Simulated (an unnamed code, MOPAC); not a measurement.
C13Si13H30 nanodot, neutral singlet in the gas phase. The geometry has C3v symmetry (within 0.05 Å) and had no frequency check at the DFT level, so a distortion to lower symmetry isn't ruled out.

Cartesian coordinates (Å):
```xyz
56

Si    -0.5653    -0.5653    -0.5652
C      0.5393     0.5393     0.5391
C     -1.6500    -1.6500     0.5655
C     -1.6500     0.5652    -1.6499
Si    -0.5746     1.6322     1.6322
C      0.5652    -1.6500    -1.6499
Si     1.6322    -0.5746     1.6322
Si     1.6323     1.6323    -0.5748
Si    -2.7815    -0.5665     1.6420
Si    -2.7815     1.6418    -0.5667
C     -1.6522     0.5111     2.7284
C     -1.6523     2.7283     0.5110
Si    -0.5666    -2.7815     1.6420
Si    -0.5667     1.6418    -2.7814
C      0.5110    -1.6522     2.7284
C      0.5110     2.7285    -1.6524
Si     1.6418    -2.7815    -0.5667
Si     1.6418    -0.5667    -2.7814
C      2.7283    -1.6523     0.5109
C      2.7285     0.5110    -1.6525
C     -3.8542     0.5396     0.5396
Si    -0.5628    -0.5628     3.8496
Si    -0.5628     3.8496    -0.5627
C      0.5395    -3.8542     0.5396
C      0.5396     0.5396    -3.8542
Si     3.8496    -0.5628    -0.5627
H     -2.2894    -2.2894    -0.0859
H     -2.2893    -0.0863    -2.2895
H      0.2908     2.5076     2.5078
H     -0.0863    -2.2893    -2.2895
H      2.5076     0.2908     2.5078
H      2.5079     2.5079     0.2904
H     -3.6516    -1.4401     2.5153
H     -3.6511     2.5153    -1.4406
H     -2.2880     1.1632     3.3694
H     -2.2881     3.3691     1.1632
H     -1.4401    -3.6515     2.5153
H     -1.4407     2.5149    -3.6514
H      1.1632    -2.2880     3.3694
H      1.1630     3.3693    -2.2885
H      2.5153    -3.6512    -1.4406
H      2.5149    -1.4407    -3.6514
H      3.3690    -2.2881     1.1632
H      3.3693     1.1630    -2.2885
H     -4.5154    -0.0926    -0.0924
H     -4.5138     1.1724     1.1724
H      0.3054     0.3054     4.7270
H     -1.4186    -1.4186     4.7517
H      0.3058     4.7265     0.3058
H     -1.4183     4.7522    -1.4182
H     -0.0927    -4.5154    -0.0924
H      1.1724    -4.5139     1.1724
H     -0.0923    -0.0923    -4.5158
H      1.1727     1.1727    -4.5133
H      4.7265     0.3057     0.3058
H      4.7522    -1.4183    -1.4182
```
Charge 0, multiplicity 1.

All levels are single points at this geometry (PBE-D3(BJ)/def2-SVP); Pople sets use spherical d functions. Orbital energies aren't observables, and empty levels follow the basis.

PM3 in MOPAC gives HOMO (eV) = -8.19.

Problem. Estimate the HOMO (eV) from each of these levels: PBE-D3(BJ)/def2-SVP in the unnamed code; PBE0-D3(BJ)/def2-SVP in the unnamed code; AM1 in MOPAC; PM6 in MOPAC; PM7 in MOPAC.

Solution. 
| level | HOMO (eV) |
|---|---|
| PBE-D3(BJ)/def2-SVP in the unnamed code | -6.14 |
| PBE0-D3(BJ)/def2-SVP in the unnamed code | -7.29 |
| AM1 in MOPAC | -9.41 |
| PM6 in MOPAC | -7.91 |
| PM7 in MOPAC | -9.03 |
